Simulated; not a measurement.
Values are calculated unless marked as measured or tabulated.
Neutral curium, configuration [Rn] 5f(up 5, down 2) 6d(up 0.5, down 0.5) 7s2 (fractional occupations, a model configuration). Code: a radial shooting solver on a logarithmic mesh with Libxc functionals. Model: scalar-relativistic Kohn-Sham, PBE, spin-polarised, spherical densities, point nucleus. Some entries of the table are withheld. Estimate them.

orbital,occ.,eigenvalue (Ry),<1/r> (bohr^-1),<r^2> (bohr^2)
1s down,1,-9480.283,133.4,0.0002308
1s up,1,-9480.283,133.4,0.0002308
2s up,1,-1802.185,31.43,0.003430
2s down,1,-1802.184,31.43,0.003430
2p up,3,-1471.765,25.51,0.003149
2p down,3,-1471.765,25.51,0.003149
3s up,1,-461.4429,11.53,0.02199
3s down,1,-461.4167,11.53,0.02199
3p up,3,-370.7401,9.879,0.02405
3p down,3,-370.7125,9.879,0.02404
3d up,5,-297.6677,9.117,0.02010
3d down,5,-297.6460,9.118,0.02010
4s up,1,-120.7105,5.041,0.1006
4s down,1,-120.6936,5.040,0.1006
4p up,3,-91.16239,4.376,0.1189
4p down,3,-91.14859,4.376,0.1189
4d up,5,-63.37247,3.952,0.1291
4d down,5,-63.35710,3.952,0.1291
4f up,7,-34.57163,3.613,0.1250
4f down,7,-34.54670,3.613,0.1249
5s up,1,-27.54538,2.304,0.4200
5s down,1,-27.46307,2.308,0.4191
5p up,3,-18.23595,1.972,0.5384
5p down,3,-18.12832,1.976,0.5370
5d up,5,-8.95309,1.650,0.7353
5d down,5,-8.82350,1.653,0.7335
6s up,1,-4.17494,0.9882,2.007
6s down,1,-4.05322,0.9825,2.028
6p up,3,-1.94739,0.7729,3.160
6p down,3,-1.86024,0.7639,3.229
5f up,5,-0.55696,1.096,1.834
5f down,2,-0.43007,1.083,1.937
7s up,1,-0.33848,0.3295,16.35
7s down,1,-0.32708,0.3235,16.92
6d up,0.5,-0.15994,0.4209,(1)
6d down,0.5,-0.13472,0.4003,(2)

Answer. 
(1) 6d up <r^2> (bohr^2): 11.96
(2) 6d down <r^2> (bohr^2): 13.46

The run behind this took 0.53 s on one thread (processor not recorded).
